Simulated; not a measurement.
Reaction (formal exchange of groups at the Si–C bond): `C[SiH2]C=O` + `BO` → `O=C[SiH2]BO` + CH₄

Isolated molecules relaxed with PBE0-D4/def2-TZVP; ΔE leaves out vibrations. CCSD(T)/CBS adds triple-zeta CCSD(T) − MP2 to the extrapolated MP2 energy (def2 sets, frozen cores). This one scheme is used for every species. Functionals use def2-TZVPP. One conformer a species, not always the lowest.

| level | ΔE (kcal/mol) | difference from CCSD(T)/CBS |
| --- | --- | --- |
| ωB97X-V | -0.7 | -0.1 |
| B2PLYP | -0.2 | 0.4 |
| r2SCAN | -1.6 | -1.0 |
| HF/def2-TZVPP | 3.8 | 4.4 |
| MP2/def2-TZVPP | 0.6 | 1.2 |
| CCSD/def2-TZVPP | 0.1 | 0.7 |
| CCSD(T)/def2-TZVPP | -0.8 | -0.2 |
| MP2/def2-QZVPP | 0.8 | 1.4 |
| HF/CBS(def2) | 4.1 | 4.7 |
| CCSD/CBS(def2) | 0.3 | 0.9 |
| CCSD(T)/CBS | -0.6 | 0 |

Largest T1 diagnostic among the species: 0.017.

In def2-TZVPP, CCSD(T) changes the Hartree–Fock value by −4.6 kcal/mol (the triples alone add −0.9 kcal/mol) and MP2 changes it by −3.2 kcal/mol. From PBE to PBE0 (25 % exact exchange), in def2-TZVPP and without D4, ΔE moves by +1.4 kcal/mol.

CCSD(T)/CBS has its own doubt, a few kJ/mol and more with outer-core shells, so smaller differences from it don't rank the levels.

Wall times of runs on species here (5 to 10 atoms): PBE0-D4/def2-TZVPP single point (4 runs), 0.25 to 3.4 s each; CCSD(T)/def2-TZVPP single point (4 runs), 0.55 s to 1.8 min each. They ran on 2 to 4 threads of Arm Neoverse V1 or Arm Neoverse V2 (where recorded). Some hosts were shared, so the times are rough. The program was a development build.
